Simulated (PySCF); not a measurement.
Ga2(mu-Cl)2(H)4 (Cl2Ga2H4), SMILES [Cl][GaH2].[Cl][GaH2] (of the two monomers; the molecule is their bridged dimer), neutral, multiplicity 1. Atoms are numbered in the order given.

```xyz
8

Ga     0.0000    -1.7060     0.0027
Ga     0.0000     1.7060     0.0027
Cl    -1.6896     0.0000    -0.0056
H      0.0000    -2.3218    -1.4256
H      0.0000    -2.3073     1.4372
Cl     1.6896     0.0000    -0.0056
H      0.0000     2.3218    -1.4256
H      0.0000     2.3073     1.4372
```

Geometry: B3LYP-D3(BJ)/def2-SVP. The isomer is the one that the SMILES or the coordinates give; other isomers of the formula were not compared.

The numbers are results of PBE/def2-TZVP run with PySCF, not measurements.

The molecule is in vacuum.

**Question.** Estimate the frontier levels, gap, dipole moment and polarisability. (Estimate from the structure and the level; the computed values follow.)

**Answer.** 
```
Quantity                                                                                                       Result
---------------------------------------------------------------------------------------------  ----------------------
highest occupied level                                                                                       -7.18 eV
lowest empty level                                                                                           -1.81 eV
orbital gap                                                                                                   5.37 eV
dipole moment                                                                                                  0.01 D
quadrupole, principal values (traceless, Buckingham form, about the centre of nuclear charge)  -4.57, -1.12, 5.70 D·Å
mean static polarisability                                                                      85.3 bohr³ (12.64 Å³)
polarisability, principal values                                                               75.1, 80.9, 99.9 bohr³
```
